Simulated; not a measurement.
A geometry optimisation was started from the structure below. BH2O3 (intended: SMILES [O]B(O)O), torsions set: O3-B2-O4-H6 = -60 deg, O4-B2-O3-H5 = 60 deg.

```xyz
6

O      1.6362    -0.5998     0.2957
B      0.4100    -0.1695     0.2620
O     -0.6458    -1.0538     0.1281
O      0.1264     1.1795     0.3575
H     -1.1886    -0.9131    -0.6513
H     -0.3383     1.5566    -0.3918
```
Charge 0, spin multiplicity 2.

Task: What does the optimisation end at, by B3LYP (VWN5)/def2-TZVP, unrestricted as run?

Result: After 10 energy evaluations the energy has fallen by 9.34 kcal/mol and the intended bonds are there. The end point (C2v): first-order saddle, 95i cm⁻¹. The set torsions now read 0, 0°. The lowest imaginary mode moves mainly H6, H5. The symmetry of the start probably held the run here.
A push along the imaginary mode changes the energy by only -0.01 kcal/mol: the bonds are those of the previous point. The end point, slightly twisted out of plane: minimum. The set torsions now read 9, 9°.

Final geometry:
```xyz
6

O      1.6498    -0.6333     0.5915
B      0.4291    -0.1647     0.1539
O     -0.4894    -1.1196    -0.1834
O      0.2928     1.1950     0.1130
H     -1.2917    -0.8041    -0.6081
H     -0.5910     1.5267    -0.0668
```

Another start of this set ends 4.84 kcal/mol lower at this level (same bonds; that end against this one: another conformation or arrangement; C2v). At the end point <S²> = 0.75. Bonds are judged by distance (1.2 times the sum of covalent radii, 1.32 for bridging hydrogen, 1.5 where pieces are held stiffly; atoms across a flat four-ring of two O, N, S or halogen bridges, and doubly bridged s-block atoms, are not joined).
